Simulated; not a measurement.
Family: hydrosilsesquioxane cages (HSiO1.5)n. All species are isolated molecules in the gas phase. Each species was relaxed from one start; no search for lower structures was made at this level.

Method: the program with PBE-D3(BJ)/def2-SVP.

| species | HOMO (eV) | dipole moment (D) | HOMO–LUMO gap (eV) |
|---|---|---|---|
| (HSiO1.5)4 cage, tetrahedron | -7.65 | 0.00 | 7.44 |
| (HSiO1.5)6 cage, 3-membered prism | (withheld) | (withheld) | 7.53 |
| (HSiO1.5)8 cage, 4-membered prism | -7.20 | 0.00 | 6.83 |
| (HSiO1.5)10 cage, 5-membered prism | (withheld) | 0.00 | (withheld) |
| (HSiO1.5)12 cage, 6-membered prism | -7.30 | 0.01 | 7.12 |
| (HSiO1.5)20 cage, dodecahedron | -7.43 | 0.11 | 7.29 |

**Question.** What belongs in the gaps?

**Answer.** 
- (HSiO1.5)6 cage, 3-membered prism, HOMO (eV): -7.72
- (HSiO1.5)6 cage, 3-membered prism, dipole moment (D): 0.00
- (HSiO1.5)10 cage, 5-membered prism, HOMO (eV): -7.32
- (HSiO1.5)10 cage, 5-membered prism, HOMO–LUMO gap (eV): 7.08
